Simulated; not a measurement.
Someone meant to run BLYP/STO-3G run with an electronic-structure code on C$_{3}$H$_{9}$Ga, charge +1, doublet, at a GFN2-xTB geometry (such geometries of metal compounds can be far from the true shape) (a state made from the parent by changing its charge; the spin is typed, not shown lowest).

Input for the program:
Input:
```yaml
crystal:
  periodic: [false, false, false]
  atoms:
    - {symbol: Ga, position_ang: [-0.10800861, -0.11117636, -0.00855833]}
    - {symbol: C, position_ang: [-1.53757200, -1.54702988, -0.14739831]}
    - {symbol: H, position_ang: [-1.35825288, -2.16902201, -1.03024106]}
    - {symbol: H, position_ang: [-2.52351774, -1.07925486, -0.23737894]}
    - {symbol: H, position_ang: [-1.51426668, -2.17951398, 0.74618352]}
    - {symbol: C, position_ang: [0.16620875, 1.82685741, -0.91483743]}
    - {symbol: H, position_ang: [1.16046342, 1.86214239, -1.35894055]}
    - {symbol: H, position_ang: [0.12873243, 2.04991167, -0.67876393]}
    - {symbol: H, position_ang: [-0.62646567, 1.87693107, -1.66125405]}
    - {symbol: C, position_ang: [1.73427024, 0.09315134, 1.09157959]}
    - {symbol: H, position_ang: [1.70336765, 1.03473657, 1.63910385]}
    - {symbol: H, position_ang: [2.54834324, 0.06614606, 0.36764782]}
    - {symbol: H, position_ang: [1.73986585, -0.77394293, 1.75205008]}
basis:
  gaussian:
    orbitals: STO-3G
hamiltonian:
  xc: blyp
total_charge: 1
magnetization: {spin_polarized: true, initial_magnetization: 1}
```

Output, abridged:

```
Functional definition: BLYP
504 factors; integrals over basis functions are off by at most 6.6e-5 eV
mean field evaluation 1: about -53708.2383 eV, gradient 1.7e2 eV
mean field evaluation 2: about -54478.8755 eV, gradient 6.8e1 eV
mean field evaluation 4: about -54390.1813 eV, gradient 2.2e2 eV
mean field evaluation 8: about -54488.1633 eV, gradient 9.6e1 eV
mean field evaluation 16: about -54890.1808 eV, gradient 2.1e-1 eV
mean field evaluation 32: about -54889.2123 eV, gradient 9.7e-1 eV
mean field -54889.30303108 eV, -2017.1446810862 hartree, gradient 2.3e-5 eV, S^2 0.750807; 8 other end points of the search recorded, 0 dependent functions left out
reference -54889.30335221 eV, -2017.1446928877 hartree; 29, 28 occupied and 13, 14 virtual orbitals, 504 factors
Total energy: -54889.30335221 eV, -2017.1446928877 hartree
```

Question: Why isn't this the intended calculation, and what should change?

Answer: Two atoms were placed far too close. The run ends without an error, but with the wrong result: -2017.14469 Eh against -2020.17362 Eh for the correct input (3.03 Eh). Mend: move them back to a bonding distance.
```diff
-    - {symbol: H, position_ang: [0.12873243, 2.04991167, -0.67876393]}
+    - {symbol: H, position_ang: [0.04128769, 2.57037161, -0.12792575]}
```
